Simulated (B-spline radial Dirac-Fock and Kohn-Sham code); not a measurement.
Calculated with a B-spline atomic structure program, using multi-electron Dirac-Fock with separately optimised hole states, Breit and Lamb-shift corrections added in first order. Electron correlation is not included.

Q: Identify the element and charge state from the binding energies below (tabulated ground configuration; the least bound level is included).

```tsv
level	binding energy (eV)
1s	86378.1
2s	19726.2
2p1/2	19160.7
2p3/2	17296.0
3s	7950.4
3p	7436.2
```

A: Au⁶⁵⁺: Z = 79 with 14 electrons, [Ne] 3s2 3p2. The hydrogen-like estimate √(E/Ry) = 79.7 for the K level lies 0.7 above Z (screening lowers it, relativity raises it); the outermost level, at 7436.2 eV, fixes the charge.

Q: An atom or ion in its tabulated ground configuration has these computed binding energies (the last is its least bound level). Which is it?

```
level  binding energy (eV)
   1s             176036.8
   2s              44901.7
   2p              39168.1
```

A: Db¹⁰⁰⁺: Z = 105 with 5 electrons, [He] 2s2 2p1. The hydrogen-like estimate √(E/Ry) = 113.7 for the K level lies 8.7 above Z (screening lowers it, relativity raises it); the outermost level, at 39168.1 eV, fixes the charge.

Q: Identify the element and charge state from the binding energies below (tabulated ground configuration; the least bound level is included).

```tsv
level	binding energy (eV)
2p3/2	13843.0
3s	4421.9
3p1/2	4116.9
3p3/2	3597.7
3d3/2	3105.3
4d5/2	845.9
5p	457.5
```

A: Bi¹⁸⁺: Z = 83 with 65 electrons, [Kr] 4d10 4f14 5s2 5p3.

Q: An atom or ion in its tabulated ground configuration has these computed binding energies (the last is its least bound level). Which is it?

| level | binding energy (eV) |
| --- | --- |
| 1s | 187105.1 |
| 2s | 42166.4 |
| 2p1/2 | 41111.4 |
| 3s | 14983.8 |
| 3p1/2 | 14506.3 |
| 3d5/2 | 10941.4 |
| 4p | 6470.5 |

A: Ds⁷⁶⁺: Z = 110 with 34 electrons, [Ar] 3d10 4s2 4p4. The hydrogen-like estimate √(E/Ry) = 117.3 for the K level lies 7.3 above Z (screening lowers it, relativity raises it); the outermost level, at 6470.5 eV, fixes the charge.
